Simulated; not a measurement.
Consider the ligand exchange at a Zn–S bond: `C[S][Zn][S]C` + HBr → `C[S][Zn][Br]` + CH₃SH.

Program: an electronic-structure code. Geometries: PBE0-D4/def2-TZVP. ΔE: electronic, gas phase. CCSD(T)/CBS is the MP2 limit (def2-TZVPP, def2-QZVPP) plus CCSD(T) − MP2 in def2-TZVPP, frozen cores. This one scheme is used for every species. Functionals use def2-TZVPP. HSE06 is defined as in plane-wave codes. For Br outer-core shells are correlated without core-valence functions, which leaves a few kJ/mol of doubt a bond. Scalar relativity is left out up to krypton. Each species was taken in one conformer, which may not be the lowest.

```tsv
level	ΔE (kJ/mol)
B97M-V	-63.1
r2SCANh-D4	-65.7
r2SCAN0-D4	-69.3
PBE-QIDH	-69.5
r2SCANh	-66.6
HSE06	-67.2
RPA@PBE/def2-TZVPP	-62.8
CCSD(T)/def2-SVP	-72.9
```

(1) What does CCSD(T)/CBS give? (An estimate is asked.)

Largest T1 diagnostic among the species: 0.013.

Results:

(1) Computed: -68.0 kJ/mol. The listed levels differ from it by 4.9, 2.3, -1.3, -1.5, 1.4, 0.8, 5.2, -4.9 kJ/mol.

From r2SCAN to r2SCAN0 (25 % exact exchange), in def2-TZVPP and without D4, ΔE moves by −6.3 kJ/mol. The D4 term adds +3.8 kJ/mol with B3LYP and +2.2 kJ/mol with PBE0; it sums over pairs of atoms, weighted by their polarisabilities, and B3LYP, whose exchange is more repulsive, gets the larger term.

B3LYP here is the variant with VWN-RPA as its local correlation; programs differ in this.

Wall times of runs on species here (2 to 11 atoms): CCSD(T)/def2-SVP single point (2 runs), 0.2 to 0.45 s each on 2 to 4 threads; PBE0-D4/def2-TZVP vibrational analysis (4 runs), 3.5 to 90 s each on 2 to 4 threads, plus one NVIDIA H100 GPU for one of the runs. They ran on various AMD EPYC and Intel Xeon processors. The hosts and some GPUs were shared, and the program was a development build.
